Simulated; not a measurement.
Values are calculated unless marked as measured or tabulated.
Kinetic energies: the exact non-interacting value of the Kohn-Sham orbitals and orbital-free approximations, as 100 (|E| - |E exact|)/|E exact|, negative where the magnitude is too small. Species: Gd36+ [Ar] 3d10; Ra+ [Rn] 7s1; Bi4+ [Xe] 4f14 5d10 6s1. Level of theory: non-relativistic Kohn-Sham, PBE, spin-polarised, spherical densities, point nucleus (a radial shooting solver on a logarithmic mesh with Libxc functionals). Every spin shell is full or empty, so the densities are truly spherical. Functionals are evaluated on that one density, not self-consistently.

| functional | Gd36+ | Ra+ | Bi4+ |
|---|---|---|---|
| exact (hartree) | 10065.0 | 23093.1 | 20091.6 |
| Thomas-Fermi | -5.03 | -4.46 | -4.55 |
| von Weizsacker | -58.38 | -65.72 | -65.03 |
| TF + vW | +36.59 | +29.82 | +30.42 |
| TF + vW/9 | -0.41 | -0.65 | -0.67 |
| TF + vW/5 | +3.29 | +2.40 | +2.44 |
| LC94 | +0.30 | +0.04 | +0.03 |
| APBEK | +0.34 | +0.06 | +0.05 |
| revAPBEK | +0.53 | +0.19 | +0.19 |
| Thakkar | -0.35 | -0.79 | -0.78 |
| Pearson | -0.75 | -0.79 | -0.82 |
| LKT | +19.68 | +15.36 | +15.71 |
| PG1 | +15.63 | +11.97 | +12.24 |
| DePristo-Kress | +0.15 | -0.18 | -0.19 |
| Ernzerhof | -0.05 | -0.45 | -0.46 |

Run times: 3 timed runs behind this needed 0.21 to 0.45 s of wall time each, on one thread (processor not recorded).
